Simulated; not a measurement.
`OC(F)(CF)CF` and `OC(O)(F)CF` differ in one atom or group.

PBE0-D4/def2-TZVP geometries, multiplicity 1. Each molecule was computed in one conformer, which needn't be the lowest.

```
                                        property  `OC(F)(CF)CF`
            HOMO–LUMO gap (PBE0/def2-TZVPP) / eV          10.15
               HOMO energy (PBE/def2-TZVPP) / eV          -7.59
               LUMO energy (PBE/def2-TZVPP) / eV          -0.21
           HOMO energy (ωB97M-V/def2-TZVPP) / eV         -11.73
size of the dipole moment (B3LYP/def2-TZVPP) / D           1.90
             HOMO energy (B3LYP/def2-TZVPP) / eV          -9.10
```

Question: What does the change do to each property? (An estimate is asked.)

Answer: the program gave:
| property | `OC(O)(F)CF` | shift |
| --- | --- | --- |
| HOMO–LUMO gap (PBE0/def2-TZVPP) / eV | 10.49 | 0.34 |
| HOMO energy (PBE/def2-TZVPP) / eV | -7.54 | 0.05 |
| LUMO energy (PBE/def2-TZVPP) / eV | 0.22 | 0.43 |
| HOMO energy (ωB97M-V/def2-TZVPP) / eV | -11.82 | -0.09 |
| size of the dipole moment (B3LYP/def2-TZVPP) / D | 1.02 | -0.88 |
| HOMO energy (B3LYP/def2-TZVPP) / eV | -9.11 | -0.01 |

The zero-point energy changes by -43.7 kJ/mol with -6 modes. Dipoles are sizes alone; their direction can turn.

B3LYP here is the variant with VWN-RPA as its local correlation; programs differ in this.

Positive LUMOs are unbound, so they and the gaps depend on the basis.

Wall times of runs on species here (10 to 12 atoms): PBE0-D4/def2-TZVPP single point (2 runs), 0.95 to 3.2 s each; wB97M-V/def2-TZVPP single point (2 runs), 3 to 12 s each; PBE0-D4/def2-TZVP relaxation (2 runs), 11 to 33 s each; PBE0-D4/def2-TZVP vibrational analysis (2 runs), 2.2 to 3.3 min each. They ran on 4 threads of AMD EPYC 9R45 or Arm Neoverse V2 (where recorded). Some hosts were shared, so the times are rough. The program was a development build.
